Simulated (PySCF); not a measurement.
# From orbital energies to the Hartree-Fock energy

System: dimethylether (C₂H₆O), singlet, at a GFN2-xTB geometry. Level: HF/6-31G (PySCF). Sums are taken with unrounded values, so a last digit can differ.

Occupied orbital energies (Eh, each doubly occupied): -20.55599, -11.27337, -11.27335, -1.38284, -0.97856, -0.87622, -0.66209, -0.65118, -0.63757, -0.55428, -0.52759, -0.46876, -0.41751. One-electron energy -375.84944 Eh, nuclear repulsion 84.19103 Eh.

### Question
Work out the total energy, and say why twice the sum of orbital energies isn't the electronic energy.

### Answer
Twice the sum of the occupied levels is -100.51863 Eh. It holds the one-electron energy once and the electron-electron energy twice, since each pair is counted from both sides: 2Σε = E1 + 2 E2. So E2 = (-100.51863 - (-375.84944))/2 = 137.66541 Eh, and E = E1 + E2 + E_nuc = -153.99301 Eh. PySCF's converged energy is -153.99301 Eh.
